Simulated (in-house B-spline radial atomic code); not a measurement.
A calculation on Ra III (Ra2+) (with a hole in an inner shell): its settings, and results tabulated from the run. Computed with an all-electron radial atomic-structure program (B-spline basis): Dirac-Kohn-Sham PBE0, spherical fractional occupations, Fermi nucleus of rms radius 5.7211 fm.

In the input, a minus or plus after the letter marks the j = l - 1/2 or j = l + 1/2 subshell.

Command:
```bash
python run_scf.py task.json out
```
Settings (nuclear radius in fm, mass in u):
```
Z                88
configuration    1s2 2s2 2p6 3s2 3p6 3d10 4s2 4p6 4d-4 4d+5 4f14 5s2 5p6 5d10 6s2 6p6 7s1
hamiltonian      dirac
method           pbe0
spin_polarised   False
nucleus          fermi
rms_radius       5.7211
atomic_mass      226.02541
speed_of_light   137.035999084
```

Output (hartree, bohr):
```
 radial grid: 80 intervals, B-splines of order 8, outer radius 60 bohr

 iter        energy (Eh)    residual
    1      -25011.311349    1.28e+00
    2      -25013.997750    1.63e-01
    3      -25014.594157    3.95e-02
    4      -25014.633385    1.59e-02
    5      -25014.637363    4.22e-03
    6      -25014.637928    7.55e-04
    7      -25014.637940    1.79e-04
    8      -25014.637941    2.43e-05
    9      -25014.637941    1.78e-06
   10      -25014.637941    1.99e-07

 total energy                    -25014.63794
 kinetic                           29932.7500
 electron-nucleus                 -63837.9872
 Hartree                            9327.9837
 exact exchange                     -106.6466
 exchange-correlation               -330.7378

 first-order corrections (not in the total)
   Gaunt                            35.7480
   retardation                      -3.7813
   frequency dependence             -0.7980
   self-energy                      28.0692
   Uehling                          -6.5536
   Wichmann-Kroll                    0.3308
   recoil                            0.0353

 orbital      occ     eigenvalue          <r>       <r^2>       <1/r>       r_max    small
 1s1/2      2.000     -3827.0002    0.0145677 0.000296444     113.397    0.008785  1.15e-01
 2s1/2      2.000      -705.8380    0.0604544  0.00439779     28.4172     0.05189  2.68e-02
 2p1/2      2.000      -679.8116    0.0492256  0.00305766     28.3721     0.03745  2.70e-02
 2p3/2      4.000      -566.7549    0.0589011  0.00422737     21.6453     0.04586  2.32e-02
 3s1/2      2.000      -177.0772     0.157139   0.0284095     10.3896      0.1461  9.16e-03
 3p1/2      2.000      -165.1975     0.147985   0.0256388     10.2992      0.1356  9.11e-03
 3p3/2      4.000      -139.3731     0.165448   0.0318169     8.52961      0.1524  8.01e-03
 3d3/2      4.000      -120.1668     0.143107   0.0240349     8.42727      0.1177  7.89e-03
 3d5/2      6.000      -114.8090     0.148337   0.0256959      8.0535      0.1222  7.60e-03
 4s1/2      2.000       -44.9669     0.342871      0.1328     4.44866      0.3261  3.27e-03
 4p1/2      2.000       -39.6718     0.342016    0.133191     4.34092      0.3226  3.17e-03
 4p3/2      4.000       -33.0044     0.376813    0.161282     3.73814      0.3553  2.76e-03
 4d3/2      4.000       -24.4512     0.375566    0.162586     3.55417       0.344  2.55e-03
 4d5/2      5.000       -23.1114     0.386441    0.171911     3.42259      0.3537  2.44e-03
 4f5/2      6.000       -11.9632     0.380418    0.170125     3.13938      0.3046  2.10e-03
 4f7/2      8.000       -11.6324     0.385828    0.174874     3.09074      0.3088  2.06e-03
 5s1/2      2.000       -10.2437     0.725107    0.587647     1.94673       0.685  1.00e-03
 5p1/2      2.000        -8.2186     0.758291    0.645612      1.8375      0.7079  9.17e-04
 5p3/2      4.000        -6.7123     0.835334    0.783104     1.61717      0.7775  7.80e-04
 5d3/2      4.000        -3.7063     0.950859     1.02781     1.39245      0.8508  6.02e-04
 5d5/2      6.000        -3.4810     0.979757      1.0913     1.34449       0.875  5.71e-04
 6s1/2      2.000        -2.0715      1.61789     2.91976    0.815161       1.484  2.36e-04
 6p1/2      2.000        -1.4816      1.80616      3.6554    0.722826       1.627  1.90e-04
 6p3/2      4.000        -1.2304      2.01508     4.54892    0.636749       1.808  1.53e-04
 7s1/2      1.000        -0.5293      3.78489     15.9125    0.334207       3.473  4.70e-05
```

Run time, properties included: 1.9 s on 1 thread of Arm Neoverse V1, with other jobs on the host.

For the Dirac Hamiltonian the kinetic term is c α·p + (β - 1)c².

Caution: exact exchange at fractional occupations of open shells leaves self-interaction of up to several eV.
